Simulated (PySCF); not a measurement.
**Computed structure and properties of La(NC)3**

System: La(NC)3 (singlet); start: template (D3h). Method: PySCF 2.14.0, RKS PBE0, La def2-SVP with ECP46, N def2-SVP, C def2-SVP; non-relativistic Hamiltonian with scalar-relativistic core potentials where named; density fitting; no spin-orbit coupling.

Input of the relaxation:

```python
mol = gto.M(atom='''
La     0.00000    -0.00000    -0.00000
N      2.43662    -0.00002    -0.00000
C      3.61662    -0.00003    -0.00000
N     -1.21829     2.11019    -0.00000
C     -1.80828     3.13210    -0.00000
N     -1.21833    -2.11017     0.00000
C     -1.80834    -3.13207     0.00000''',
    basis={'La': 'def2-SVP', 'N': 'def2-SVP', 'C': 'def2-SVP'},
    ecp={'La': 'def2-SVP'},
    charge=0, spin=0)
mf = dft.RKS(mol, xc='PBE0')
mf.grids.atom_grid = (50, 194)  # f atoms: unpruned, at least (60, 302)
mf = mf.density_fit()  # fitting sets: La def2-universal-JKFIT, N def2-universal-JKFIT, C def2-universal-JKFIT
mf.conv_tol = 1e-08; mf.max_cycle = 55
mf.kernel(dm0)  # dm0: converged density of the start geometry
# quasi-Newton relaxation in Cartesian coordinates to a largest gradient under 0.00045 Eh/bohr, steps kept in the point group
```

Run from Python with OMP_NUM_THREADS=2; the lines above give its settings. Where DIIS fails, smearing, a level shift and second-order steps follow.
It took 80 s on 2 threads of Intel(R) Xeon(R) Processor @ 2.50GHz (Skylake/Cascade Lake) (shared host), from the converged density of the start.

Course of the relaxation:

| step | energy above end (eV) | largest force component within the symmetry (eV/Å) |
| --- | --- | --- |
| 0 | 0.1625 | 1.721 |
| 1 | 0.0531 | 0.948 |
| 2 | 0.0010 | 0.062 |
| 3 | 0.0000 | 0.008 |
| 4 | 0.0000 | 0.000 |

Relaxed geometry (D3h):

```xyz
7

La    0.0000    0.0000    0.0000
N     2.3461    0.0000    0.0000
C     3.5323    0.0000    0.0000
N    -1.1730    2.0318    0.0000
C    -1.7661    3.0591    0.0000
N    -1.1731   -2.0318    0.0000
C    -1.7662   -3.0591    0.0000
```

```tsv
contact	Å
La1–N2 (NC)	2.346
La1–N4 (NC)	2.346
La1–N6 (NC)	2.346
```

On the finer grid (75, 302):

```yaml
HOMO: -8.56 eV
LUMO: -3.46 eV
Dipole_about_the_centre_of_mass: 0.00 D
Set_of_Mulliken_populations_of_La1_outside_the_core_potential: s 2.18, p 6.19, d 1.11, f 0.13
D3_BJ_dispersion_energy_not_in_the_energies: -0.177 eV
```

```csv
atom,Mulliken (e),Löwdin (e),spin (e)
La1,1.39,0.87,0.00
N2,-0.35,-0.23,0.00
C3,-0.11,-0.06,0.00
N4,-0.35,-0.23,0.00
C5,-0.11,-0.06,0.00
N6,-0.35,-0.23,0.00
C7,-0.11,-0.06,0.00
```

On the grid (50, 194), as all that follows. Harmonic modes: 1 unstable but soft, so probably a saddle point, though modes this soft are near the noise (counted below −25 cm⁻¹); lowest -34 cm⁻¹ (negative: unstable), highest 2151 cm⁻¹, zero-point energy 0.521 eV.

Taking off one NC (charge -1, singlet; the rest: singlet) in vacuum, both parts rigid, costs 8.47 eV; the small basis without counterpoise inflates it. Most of it is the attraction of opposite charges; other ways to part are cheaper, and one spin state was tried for the rest.

Rigid scan of NC along the line from its metal:

distance to N2 (Å), energy (eV) and a bar:
```
     2.05      0.832 ########
     2.15      0.324 ###
     2.25      0.071 #
     2.35      0.000 
     2.45      0.055 #
     2.55      0.197 ##
     2.75      0.626 ######
     3.05      1.394 #############
     3.45      2.359 #####################
     3.95      3.306 ##############################
```

One start shape was tried, so this needn't be the lowest isomer.
